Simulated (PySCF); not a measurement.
All values below come from PBE-D3(BJ)/def2-TZVP // PBE-D3(BJ)/def2-SVP (PySCF 2.14.0). All species are isolated molecules in the gas phase. 

Reference species: [Ti(CH3)4] (neutral, multiplicity 1).

| Property | Value |
|---|---|
| HOMO–LUMO gap | 3.49 eV |
| HOMO | -6.14 eV |
| coordination number | 4 |

Changed species: [Ti(Br)4] (4 of 4 CH3 replaced by Br; the reference has 0 of 4 CH3 replaced by Br).

Q: Give the shifts of the HOMO–LUMO gap, HOMO and coordination number.

A: the HOMO–LUMO gap decreases by 0.49 eV, to 3.00 eV; the HOMO falls by 1.40 eV, to -7.54 eV; the coordination number stays essentially unchanged.
